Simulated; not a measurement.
Consider the redistribution: `C[SiH2]BBr` + `BOC[SiH2]Cl` → `Cl[SiH2]BBr` + `BOC[SiH2]C`.

Isolated molecules relaxed with PBE0-D4/def2-TZVP; ΔE leaves out vibrations. CCSD(T)/CBS is the MP2 limit (def2-TZVPP, def2-QZVPP) plus CCSD(T) − MP2 in def2-TZVPP, frozen cores. Functionals use def2-TZVPP. B3LYP here is the variant with VWN-RPA as its local correlation; programs differ in this. For Br outer-core shells are correlated without core-valence functions, which leaves a few kJ/mol of doubt a bond. Scalar relativity is left out up to krypton. Each species was taken in one conformer, which may not be the lowest.

Task: Is it downhill or uphill in electronic energy at CCSD(T)/CBS, and by how much? (Estimate.)

Result: The calculation gave: Uphill: ΔE = +3.1 kJ/mol.

Task: What do these levels give: PBE-D4, PBE0-D4, B3LYP-D4, ωB97X-V, PBE, PBE0, B3LYP, CCSD(T)/def2-TZVPP, MP2/def2-QZVPP, SCS-MP2/def2-QZVPP, MP2/CBS(def2), CCSD/CBS(def2)? (Estimate.)

Result: the program gave: PBE-D4 2.3, PBE0-D4 2.8, B3LYP-D4 2.2, ωB97X-V 2.9, PBE 2.0, PBE0 2.5, B3LYP 1.7, CCSD(T)/def2-TZVPP 3.2, MP2/def2-QZVPP 3.3, SCS-MP2/def2-QZVPP 2.9, MP2/CBS(def2) 3.3, CCSD/CBS(def2) 3.0 kJ/mol.

Largest T1 diagnostic among the species: 0.013.

Wall-clock times of runs on species here (7 to 14 atoms): PBE-D4/def2-TZVPP single point (4 runs), 2 to 3.2 s each; PBE0-D4/def2-TZVP vibrational analysis (2 runs), 1.7 to 3.7 min each. They ran on 2 to 4 threads of various Arm Neoverse and Intel Xeon processors (where recorded). Some hosts were shared with other jobs. The program was a development build.
